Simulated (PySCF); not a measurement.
Be(OH)(OSiH3) (BeH4O2Si), SMILES [OH][Be][O][SiH3]. Heavy atoms are numbered as in [Be:1]([OH:2])[O:4][SiH3:5]. Hydrogens are named by the atom that carries them.

The structure is a stationary point at B3LYP-D3(BJ)/def2-SVP. The geometry has at least one imaginary mode, so it is a saddle point at that level. The values are those of a single conformer.

Calculation: PySCF with ωB97X/def2-TZVPD.

Mulliken values depend strongly on the basis, most of all with diffuse functions as here. ESP charges are fitted to the potential on shells at 1.4 to 2.0 van der Waals radii. Atomic charges (e), one atom of each kind:

```
atom          IAO  ESP fit  Mulliken  meta-Löwdin
----------  -----  -------  --------  -----------
Be1          1.66     1.04     -0.62         1.53
O2 (OH)     -1.23    -1.10     -0.15        -1.14
H on O2         ?     0.54      0.32         0.37
O4          -1.24    -0.63      0.63        -1.17
Si5 (SiH3)      ?     0.36      0.09         0.80
H on Si5        ?    -0.07     -0.09        -0.13
```

Some entries are withheld; supply them. (Estimate from the structure and the level; the computed values follow.)


- H on O2, IAO: 0.40
- Si5 (SiH3), IAO: 0.93
- H on Si5, IAO: -0.17
